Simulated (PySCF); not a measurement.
FZn, charge +1, singlet, geometry from GFN2-xTB (such geometries of metal compounds can be far from the true shape). Base run: PySCF with CASSCF(2,3)/6-31G*.

Here is a job for PySCF.
```python
from pyscf import gto, scf, mcscf
import numpy

mol = gto.Mole()
mol.atom = '''
    Zn   -0.000000   -0.000000   -0.400442
    F     0.000000    0.000000    1.334808
'''
mol.basis = '6-31g*'
mol.charge = 1
mol.spin = 0
mol.verbose = 4
mol.build()

mf = scf.RHF(mol)
mf.kernel()
mc = mcscf.CASSCF(mf, 3, 2)
mc.fix_spin_(ss=0.0)
mc.kernel()
occ = numpy.linalg.eigvalsh(mc.fcisolver.make_rdm1(mc.ci, mc.ncas, mc.nelecas))[::-1]
ss = mc.fcisolver.spin_square(mc.ci, mc.ncas, mc.nelecas)[0]
print('natural occupations', occ.round(4), ' <S^2>', round(ss, 4))
```

The base run was repeated with changes; each row names its change, and settings that it needs were set with it.

```csv
change,ΔE vs base (kcal/mol),natural occupations,<S^2> of the state,core-seconds (rough),outcome
base,0.000,2.00 0.00 0.00,0.00,8,converged
conv_tol = 1e-5,3.09,2.00 0.00 0.00,0.00,1,converged
"active space = 10 electrons, 8 orbitals",-,-,-,-,not converged
"active space = 10 electrons, 9 orbitals",[?],[?],0.00,10,converged
orbitals = fixed (CASCI); correction = SC-NEVPT2,[?],2.00 0.00 0.00,0.00,0.9,converged
solver = newton,-11.88,1.97 0.03 0.00,0.00,9,converged
"active space = 8 electrons, 6 orbitals",-32.61,2.00 2.00 1.98 1.97 0.03 0.02,0.00,20,converged
"active space = 4 electrons, 3 orbitals",0.85,2.00 2.00 0.00,0.00,7,converged
start = MP2 natural orbitals,-11.45,1.97 0.03 0.00,0.00,3,converged
orbitals = fixed (CASCI),3.09,2.00 0.00 0.00,0.00,0.9,converged
"active space = 6 electrons, 5 orbitals",[?],[?],0.00,5,converged
```

**Question.** Fill in the missing entries.

**Answer.** 
- active space = 10 electrons, 9 orbitals, ΔE vs base (kcal/mol): -84.1
- active space = 10 electrons, 9 orbitals, natural occupations: 2.00 1.99 1.98 1.98 1.97 0.03 0.02 0.02 0.01
- orbitals = fixed (CASCI); correction = SC-NEVPT2, ΔE vs base (kcal/mol): -282.2
- active space = 6 electrons, 5 orbitals, ΔE vs base (kcal/mol): -31.98
- active space = 6 electrons, 5 orbitals, natural occupations: 2.00 1.98 1.97 0.03 0.02

Active orbitals are taken around the Fermi level unless the row says otherwise; CASSCF can end in different local minima, and two programs can end on different orbitals. State-averaged rows give the lowest state.
